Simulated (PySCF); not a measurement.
One of the candidates below gave these computed data.

All candidates are C3H8O3S.

* Rotational structure: rotational constants A, B, C: 3.956, 1.640, 1.553 GHz [GFN2-xTB]
* Dipole: 3.27 D [PBE0/pcSseg-1]
* 1H NMR: chemical shifts (computed TMS as zero) by class: 4.79 (1 H), 3.04 (2 H), 1.98 (2 H), 1.29 (3 H) ppm [GIAO PBE0/pcSseg-1]
* NMR, other nuclei: isotropic shieldings of nuclei other than C and H, by class: 95 (2 O), 127 (1 O), 178 (1 S) ppm [GIAO PBE0/pcSseg-1]
* 13C NMR: chemical shifts (computed TMS as zero) by class: 61.7 (1 C), 19.5 (1 C), 14.9 (1 C) ppm [GIAO PBE0/pcSseg-1]

Electronic properties: PySCF, gas phase, density fitting. Levels stand in brackets. The structure is a single GFN2-xTB conformer in the gas phase; no vibrational or solvent corrections. Each NMR value is the plain mean over a class of atoms that symmetry, rotation or inversion makes alike.

Task: Which candidate is it?
A. `CCS(=O)(=O)OC`
B. `CC(C)S(=O)(=O)O`
C. `CCCS(=O)(=O)O`

Result: C. It is `CCCS(=O)(=O)O`. Numbering: `[CH3:1][CH2:2][CH2:3][S:4](=[O:5])(=[O:6])[OH:7]`. 3 carbons fall into 3 classes; from least to most shielded: sp3 carbon bound to sulfur [C3] (61.7 ppm), chain CH2 carbon [C2] (19.5 ppm), methyl carbon [C1] (14.9 ppm). Hydrogen classes from least to most shielded: 1 H on a hydroxyl oxygen, O7 (4.79 ppm), 2 H on an sp3 carbon bound to sulfur, C3 (3.04 ppm), 2 H on a chain CH2 carbon, C2 (1.98 ppm), 3 H on a methyl carbon, C1 (1.29 ppm, a mean of values up to 1.1 ppm apart in this geometry). The other shieldings belong to: 95 ppm, sulfonyl oxygen [O5/O6]; 127 ppm, hydroxyl oxygen [O7]; 178 ppm, sulfonyl sulfur [S4]. The optimised geometry has point group C1 and is an asymmetric top.

The others, at the same levels:
- `CCS(=O)(=O)OC` fails: its computed 13C shifts are 54.5 (1 C), 51.6 (1 C), 10.2 (1 C) ppm, 1H shifts are 3.99 (3 H), 2.73 (2 H), 1.42 (3 H) ppm and rotational constant A is 2.917 GHz (against 3.956 GHz).
- `CC(C)S(=O)(=O)O` fails: it has 2 carbon classes against 3; its computed 13C shifts are 63.1 (1 C), 16.8 (2 C) ppm, 1H shifts are 4.44 (1 H), 3.06 (1 H), 1.49 (6 H) ppm and rotational constant A is 3.164 GHz (against 3.956 GHz).

Each candidate is one conformer, not necessarily the lowest. The conformers computed, where there is a choice (atom-mapped SMILES and torsion angles):
- `[CH3:1][CH2:2][CH2:3][S:4](=[O:5])(=[O:6])[OH:7]`: C1–C2–C3–S4 72°, C2–C3–S4–O5 -82°, H–O7–S4–C3 -133°
- `[CH3:1][CH2:2][S:3](=[O:4])(=[O:5])[O:6][CH3:7]`: C1–C2–S3–O4 177°, C2–S3–O6–C7 86°
- `[CH3:1][CH:2]([CH3:3])[S:4](=[O:5])(=[O:6])[OH:7]`: C1–C2–S4–O5 -173°, H–O7–S4–C2 -124°

Timing: 5 timed runs behind this (inputs of 15 atoms) took 16 to 63 s of wall time each (median 20 s), on one thread (processor not recorded).
